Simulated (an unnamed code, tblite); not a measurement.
Removing an electron: AlMe2(OH) (C₂H₇AlO). The state is a singlet with charge 0. Geometry: PBE-D4/def2-SVP. The unnamed code, gas phase; energy differences of separate SCF runs; the oxidised species was run as a doublet alone.

```tsv
atom	x (Å)	y (Å)	z (Å)
Al1	0.1113	0.1944	-0.2963
C2	-1.5279	-0.8742	-0.4620
H3	-1.8717	-1.2935	0.5061
H4	-1.3688	-1.7290	-1.1552
H5	-2.3598	-0.2762	-0.8910
C6	1.1975	0.3044	1.3360
H7	1.1541	1.3284	1.7667
H8	2.2687	0.1016	1.1233
H9	0.8667	-0.4016	2.1256
O10	0.6203	1.0754	-1.6442
H11	0.9096	1.5704	-2.4089
```

The xTB rows come from tblite.

| level | −HOMO (eV) | vertical IE (eV) | −LUMO (eV) | HOMO–LUMO gap (eV) |
| --- | --- | --- | --- | --- |
| GFN1-xTB | 10.83 | 13.91 | 5.78 | 5.05 |
| GFN2-xTB | 9.77 | 13.00 | 5.46 | 4.31 |
| PBE-D4/def2-TZVP | 6.04 | 9.03 | 0.68 | 5.37 |
| r2SCAN-D4/def2-TZVP | 6.32 | 9.16 | 0.29 | 6.02 |
| PBE0-D4/def2-TZVP | 7.36 | 9.38 | -0.11 | 7.47 |

Relaxing the oxidised species (PBE-D4/def2-SVP) changes its energy by -0.28 eV at PBE-D4/def2-TZVP, so the adiabatic ionisation energy to this nearest minimum is 8.75 eV. At PBE0-D4/def2-TZVP it is 8.98 eV.    Raw xTB energy differences between charge states are shifted by several eV; the methods need an empirical correction for them.

Cost: 11 timed runs behind this (inputs of 11 atoms), on Arm Neoverse V1. Of these: r2SCAN-D4/def2-TZVP single point in the unnamed code (2 runs), 2.7 to 6 s each on 4 threads. The hosts were shared, and the unnamed code was a development build.
